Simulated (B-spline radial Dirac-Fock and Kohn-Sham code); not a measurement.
**Ac⁸⁺: scattering cross sections and density moments**

System: actinium as Ac⁸⁺, [Xe] 4f14 5d10 6s2 6p1.

The run's input, task.json:

```json
{"items": [{
  "Z": 89,
  "q": 8,
  "cfg": [[1, 0, 2], [2, 0, 2], [2, 1, 6], [3, 0, 2], [3, 1, 6], [3, 2, 10], [4, 0, 2], [4, 1, 6], [4, 2, 10], [4, 3, 14], [5, 0, 2], [5, 1, 6], [5, 2, 10], [6, 0, 2], [6, 1, 1]],
  "A": 227,
  "rrms": 5.6697,
  "do": ["scatter"],
  "s": [0.0, 0.09, 0.11, 0.13, 0.15, 0.18, 0.21, 0.24, 0.29, 0.34, 0.4, 0.48, 0.56, 0.67, 0.79, 0.93, 1.1, 1.3, 1.53, 1.81, 2.14, 2.53, 2.99],
  "pz": [0, 0.1, 0.13, 0.18, 0.24, 0.32, 0.42, 0.56, 0.75, 0.99, 1.3, 1.8, 2.4, 3.1, 4.2, 5.6, 7.4, 9.9, 13.0, 18.0, 23.0],
  "hv_scatter": [1000, 5000, 8047.8, 10000, 17479.3, 50000, 200000, 500000]
}]}
```

Run with: `python xray_run.py task.json out`

Calculated with a radial atomic solver, using Dirac-Fock densities.

```
Sum of ⟨r⟩                          : 35.45 bohr
Sum of ⟨r²⟩                         : 29.42 bohr²
Sum of ⟨1/r⟩                        : 737.86 per bohr
Langevin diamagnetic susceptibility : -23.3 × 10⁻⁶ cm³/mol
Lamb shielding (α²/3)Σ⟨1/r⟩         : 13100 ppm
```

Coherent scattering is the Thomson cross section weighted by f₀², without anomalous dispersion; incoherent scattering is Klein-Nishina weighted by S. The Lamb formula is the non-relativistic shielding expression. Electron correlation is left out.

```tsv
hν (keV)	coherent (b)	incoherent (b)	incoherent per electron (b)
1	4290	0.4626	0.00571
5	3173	5.996	0.0740
8.0478	2376	10.01	0.124
10	2000	12.32	0.152
17.4793	1145	19.05	0.235
50	277.6	30.41	0.375
200	27.04	30.03	0.371
500	5.000	22.72	0.280
```

Incoherent scattering overtakes coherent scattering between 50 and 200 keV.
